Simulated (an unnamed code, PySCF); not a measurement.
Energy difference 3 R1 → 4 P1, each structure at its B3LYP-D3(BJ)/def2-TZVP stationary point, reached from a drawn start (curvature not checked).
P1: C3H6 (SMILES C1CC1), charge 0, multiplicity 1.
R1: C4H8 (SMILES C1CCC1), charge 0, multiplicity 1.

P less R. No zero-point or thermal terms.

Cores are frozen in the correlated methods.

Programs: unnamed code (Gaussian orbitals); PySCF for the D3/D4 terms. Each number belongs to the level named beside it.

The comparison value is 155.6 kJ/mol (CCSD(T)/cc-pVTZ). It is a level with limits of its own, not the exact answer.

Question: Order these levels by how close they come to the comparison value for the reaction energy, closest first: HF/cc-pVTZ, PBE-D3(BJ)/def2-TZVPP, HF/cc-pVDZ, BLYP-D4/def2-TZVPP, BLYP-D3(BJ)/def2-TZVPP. Give each level's value less the comparison value.

Answer: HF/cc-pVDZ (-16.2 kJ/mol), PBE-D3(BJ)/def2-TZVPP (-20.0 kJ/mol), BLYP-D4/def2-TZVPP (-23.0 kJ/mol), BLYP-D3(BJ)/def2-TZVPP (-25.8 kJ/mol), HF/cc-pVTZ (-35.0 kJ/mol)

The unnamed code is an electronic-structure program.
